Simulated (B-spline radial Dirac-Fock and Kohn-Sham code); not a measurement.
Relativistic shifts of the levels of Am¹⁸⁺

System: Am¹⁸⁺ in the configuration [Xe] 4f14 5d9.

Both columns are ΔSCF binding energies of the configuration average from a radial atomic solver: non-relativistic Hartree-Fock with a point nucleus, and Dirac-Fock with a finite nucleus and the Coulomb interaction alone, averaged over the two j levels with weights 2j+1.

```
shell  Hartree-Fock (eV)  Dirac-Fock (eV)  shift (eV)  shift (%)
   1s           108373.3         126175.2   +17801.87     +16.43
   2s            19365.0          24309.3    +4944.30     +25.53
   2p            18741.3          20452.2    +1710.89      +9.13
   3s             5262.6           6543.9    +1281.23     +24.35
   3p             4956.5           5451.0     +494.51      +9.98
   4s             1650.3           2006.4     +356.14     +21.58
   4p             1506.2           1639.3     +133.07      +8.83
   4f              866.7            826.1      -40.67      -4.69
   5s              633.1            729.2      +96.07     +15.17
   5p              571.4            605.2      +33.76      +5.91
   5d              461.0            457.8       -3.22      -0.70
```

Relativity binds 1s, 2s, 2p, 3s, 3p, 4s, 4p, 5s, 5p more strongly, among those listed most of all 2s in relative terms, and 4f, 5d more weakly, because the contracted s and p shells screen the nucleus better.

Values without a named source are computed, but for edge energies of neutral atoms, which are taken from tables.
